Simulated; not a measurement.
`[CH3][SnH]([AlH2])[SiH3]` + `C=NC=N` → `C=N/C=N/[SiH3]` + `[CH3][SnH2][AlH2]`  (cleavage of the Si–Sn bond)

Gas-phase electronic energies from the program, PBE0-D4/def2-TZVP geometries. CCSD(T)/CBS adds triple-zeta CCSD(T) − MP2 to the extrapolated MP2 energy (def2 sets, frozen cores). Functionals use def2-TZVPP. Elements past krypton have def2 core potentials. For Sn outer-core shells are correlated without core-valence functions, which leaves a few kJ/mol of doubt a bond. Each species was taken in one conformer, which may not be the lowest.

| level | ΔE (kJ/mol) |
| --- | --- |
| PBE0-D4 | 2.8 |
| ωB97M-V | -10.1 |
| B2PLYP | -10.4 |
| PBE | 4.5 |
| PBE0 | 1.9 |
| CCSD(T)/def2-TZVPP | -4.7 |
| MP2/def2-QZVPP | -7.9 |
| SCS-MP2/def2-QZVPP | -11.6 |

Q: What does CCSD(T)/CBS give? (An estimate is asked.)

A: the program gave: -2.2 kJ/mol. The listed levels differ from it by 5.0, -7.9, -8.2, 6.7, 4.1, -2.5, -5.7, -9.4 kJ/mol.

Largest T1 diagnostic among the species: 0.015.

In def2-TZVPP, CCSD(T) changes the Hartree–Fock value by +18.4 kJ/mol (the triples alone add +2.2 kJ/mol) and MP2 changes it by +14.4 kJ/mol.

CCSD(T)/CBS has its own doubt, a few kJ/mol and more with outer-core shells, so smaller differences from it don't rank the levels.

Wall-clock times of runs on species here (8 to 13 atoms): PBE0-D4/def2-TZVPP single point (4 runs), 2.5 to 4.5 s each; PBE0-D4/def2-TZVP vibrational analysis (3 runs), 77 s to 3.9 min each. They ran on 2 to 4 threads of Arm Neoverse V1 or Intel Xeon Platinum 8488C (where recorded). Some hosts were shared, so the times are rough. The program was a development build.
